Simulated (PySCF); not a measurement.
These are PBE-D3(BJ)/def2-TZVP // B3LYP-D3(BJ)/def2-TZVP in PySCF values and carry that method's errors. All species are isolated molecules in the gas phase. Excitations are Tamm–Dancoff values on a coarser integration grid. The basis has no diffuse functions, so Rydberg states are missing or too high.

Reference species (SMILES): `CC(=O)C#N` (neutral, multiplicity 1).

```
Quantity               Result
-------------------  --------
S1 excitation (TDA)   3.75 eV
T1 excitation (TDA)   3.15 eV
HOMO                 -7.07 eV
LUMO                 -3.57 eV
```

Changed species: `[C](=O)([GeH3])C` (X = germyl; the reference has X = cyano).

**Question.** Predict the effect on the S1 excitation (TDA), T1 excitation (TDA), HOMO and LUMO.

**Answer.** the S1 excitation (TDA) falls by 0.15 eV, to 3.60 eV; the T1 excitation (TDA) falls by 0.22 eV, to 2.93 eV; the HOMO rises by 1.56 eV, to -5.51 eV; the LUMO rises by 1.36 eV, to -2.21 eV.
